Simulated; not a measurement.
Cf2+, 96 electrons, occupied as [Xe] 4f14 5d10 5f10 6s1 6p6 7s1 (not the ground configuration). Method: scalar-relativistic Kohn-Sham, PBEsol, spin-polarised, spherical densities, point nucleus; open shells are filled with parallel spins first (spin-orbit coupling, left out, can overturn this in heavy ions); computed with a radial shooting solver on a logarithmic mesh with Libxc functionals.

Local quantities along the radius. ELF = 1/(1 + alpha^2) is the electron localisation function; alpha = (tau - tau_W)/tau_unif compares the Pauli kinetic energy density with that of the uniform gas (summed over spins); -r V(r) is the screened charge that the Kohn-Sham potential of spin up presents (atomic units). tau is taken from the large components.

r (bohr),ELF,alpha,-r V(r)
0.0006029,1.000,0.01535,97.61
0.0008236,1.000,0.01770,97.44
0.001125,1.000,0.02106,97.22
0.001537,0.999,0.02609,96.91
0.0021,0.999,0.03411,96.49
0.002869,0.998,0.04786,95.94
0.003951,0.994,0.07445,95.17
0.005398,0.984,0.1287,94.18
0.007374,0.939,0.2538,92.89
0.01007,0.764,0.5559,91.21
0.01376,0.440,1.128,89.06
0.01895,0.345,1.377,86.26
0.02589,0.565,0.8783,82.87
0.03537,0.744,0.5866,78.68
0.04833,0.627,0.7714,73.61
0.06602,0.354,1.350,67.60
0.09019,0.548,0.9082,60.77
0.1242,0.687,0.6750,52.96
0.1697,0.347,1.371,44.78
0.2318,0.546,0.9122,36.48
0.3167,0.696,0.6610,28.53
0.4327,0.324,1.446,21.52
0.5911,0.549,0.9054,15.61
0.814,0.579,0.8519,10.58
1.112,0.414,1.189,7.059
1.519,0.484,1.033,4.840
2.076,0.342,1.388,3.568
2.836,0.180,2.137,2.941
3.874,0.430,1.152,2.609
5.335,0.722,0.6202,2.405
7.288,0.602,0.8133,2.223

On this mesh the ELF has minima near r = 0.019, 0.066, 0.20, 0.43, 1.1, 2.8 bohr, which separate the shells, and maxima near 0.035 (0.74), 0.12 (0.69), 0.32 (0.70), 0.69 (0.65), 1.5 (0.48), 6.2 (0.73).

Time and hardware: the run behind this took 0.52 s of wall time on one thread (processor not recorded).
